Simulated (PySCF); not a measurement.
Computed properties of Mg(Et)(OH) (C2H6MgO), SMILES C[CH2][Mg][OH]

C2H6MgO, SMILES C[CH2][Mg][OH]. Geometry: ωB97X-D3(BJ)/def2-SVP. One conformer was computed; it need not be the lowest. All values are computed for the isolated molecule unless a solvent is named; none is compared with measurement here.

**Structure.** The optimised structure has Cs symmetry. All 24 harmonic modes at ωB97X-D3(BJ)/def2-SVP (PySCF) are real, so it is a minimum. With heavy atoms numbered as in [Mg:1]([CH2:2][CH3:3])[OH:9], the shortest bond between them is C2–C3 at 1.539 Å and the longest Mg1–C2 at 2.094 Å.

**Vibrations.** The strongest infrared lines (harmonic, unscaled, degenerate partners summed) lie at 187 cm⁻¹ (174 km/mol, H 80 %, O 12 %), 190 cm⁻¹ (139 km/mol, H 92 %, O 8 %), 4093 cm⁻¹ (108 km/mol, H 94 %). The softest mode is at 94 cm⁻¹ and the zero-point energy is 48.0 kcal/mol.

**Electronic structure.** r2SCAN/def2-TZVP (PySCF) places the frontier levels at -5.68 and -0.97 eV, a gap of 4.71 eV, and gives a dipole moment of 0.19 D and a mean polarisability of 54.1 bohr³.

**Excitations.** TDA-M06-2X/def2-SVPD (PySCF) has S1 at 5.17 eV (240 nm, f = 0.177, bright); the most intense of the 10 singlets computed lies at 5.17 eV (f = 0.18). T1 (TDA) is at 4.04 eV, 1.13 eV under S1. No vertical singlet excitation falls in the visible range (under 3.1 eV).

**NMR.** GIAO shifts at B3LYP/pcSseg-1 (PySCF) (non-relativistic, atoms alike by connectivity averaged): ¹³C from -4.2 to 18.8 ppm against TMS; ¹H from -0.1 to 1.7 ppm against TMS.
